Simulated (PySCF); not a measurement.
Job file and geometry (Å, from GFN2-xTB) of an NMR shielding run on `[SiH3][Se]C1=CC[SiH2]O1`, C3H8OSeSi2, GIAO PBE0/pcSseg-1 NMR shielding, non-relativistic, gas phase in PySCF; density fitting, a coarse starting grid and PySCF grid level 2 are the driver's defaults:

```
$ OMP_NUM_THREADS=1 python probes_run.py task.json out

{"job": {"kind": "nmr", "xc": "PBE0", "basis": "pcSseg-1"}, "charge": 0, "multiplicity": 1}
Si     2.860769     0.424713     0.203504
Se     1.735176    -1.323444     1.168237
C      0.086111    -0.714806     0.483394
C     -1.122193    -1.242498     0.626424
C     -2.222563    -0.483073    -0.060007
Si    -1.244563     0.958774    -0.843227
O      0.211935     0.433990    -0.252622
H      2.381258     1.678414     0.771071
H      4.237691     0.160270     0.616155
H      2.725539     0.342773    -1.244953
H     -1.305527    -2.141522     1.187706
H     -2.976583    -0.170025     0.663953
H     -2.732815    -1.121415    -0.783372
H     -1.491373     2.272251    -0.260144
H     -1.147277     0.933588    -2.298031
```

**Question.** Write the output of this run.

**Answer.** 
```
coarse grid: 60656 points
cycle   1  E = -3173.7742770098  dE = -4.355e-02  |g| = 9.156e-01  |ddm| = 3.881e+00
cycle   2  E = -3173.6914033697  dE =  8.287e-02  |g| = 1.008e+00  |ddm| = 1.292e+00
cycle   3  E = -3173.8553799162  dE = -1.640e-01  |g| = 2.320e-01  |ddm| = 9.836e-01
cycle   4  E = -3173.8642225829  dE = -8.843e-03  |g| = 5.681e-02  |ddm| = 2.111e-01
cycle   5  E = -3173.8647318459  dE = -5.093e-04  |g| = 2.975e-02  |ddm| = 8.044e-02
cycle   6  E = -3173.8649497690  dE = -2.179e-04  |g| = 4.402e-03  |ddm| = 2.923e-02
cycle   7  E = -3173.8649539553  dE = -4.186e-06  |g| = 1.872e-03  |ddm| = 6.182e-03
final grid: 124736 points
cycle   8  E = -3173.8649582284  dE =  1.066e-06  |g| = 2.738e-03  |ddm| = 4.886e-03
cycle   9  E = -3173.8649553370  dE =  2.891e-06  |g| = 4.289e-03  |ddm| = 7.007e-03
cycle  10  E = -3173.8649602185  dE = -4.881e-06  |g| = 4.226e-04  |ddm| = 4.257e-03
cycle  11  E = -3173.8649602598  dE = -4.128e-08  |g| = 7.888e-05  |ddm| = 4.448e-04
cycle  12  E = -3173.8649602609  dE = -1.120e-09  |g| = 8.738e-06  |ddm| = 6.498e-05
cycle  13  E = -3173.8649602609  dE = -7.276e-12  |g| = 2.871e-06  |ddm| = 1.005e-05
converged SCF energy = -3173.8649602609

GIAO shielding tensors (ppm)
atom      isotropic    diamagn.    paramagn.     s11        s22        s33       span
  0 Si     416.875     878.043    -461.168    369.029    430.245    451.350     82.322
  1 Se    1847.744    3000.615   -1152.871   1340.413   1556.075   2646.743   1306.331
  2 C       25.655     254.485    -228.830    -73.260     73.099     77.125    150.385
  3 C       81.042     255.475    -174.433    -27.127    126.839    143.414    170.541
  4 C      167.900     255.116     -87.216    147.359    160.881    195.461     48.102
  5 Si     347.754     880.957    -533.202    301.390    341.571    400.302     98.912
  6 O      200.150     403.028    -202.878    168.174    207.960    224.316     56.142
  7 H       26.898      28.632      -1.733     22.897     24.991     32.808      9.912
  8 H       27.308      27.430      -0.122     23.409     24.748     33.766     10.357
  9 H       26.899      28.628      -1.728     22.902     24.975     32.821      9.918
 10 H       26.353      32.823      -6.469     22.610     25.807     30.644      8.034
 11 H       29.590      29.744      -0.154     25.026     26.499     37.243     12.217
 12 H       29.586      29.731      -0.145     25.028     26.488     37.241     12.213
 13 H       26.451      29.701      -3.250     22.622     24.608     32.124      9.502
 14 H       26.449      29.696      -3.247     22.622     24.605     32.121      9.499
```

Relativistic effects, spin–orbit coupling among them, are left out; they matter for Se and for the light atoms bonded to it.

Size and cost of the density-fitted run: 197 basis functions, 69 s wall time on 1 thread of an Arm Neoverse N1, shared host; peak memory 1 GiB.
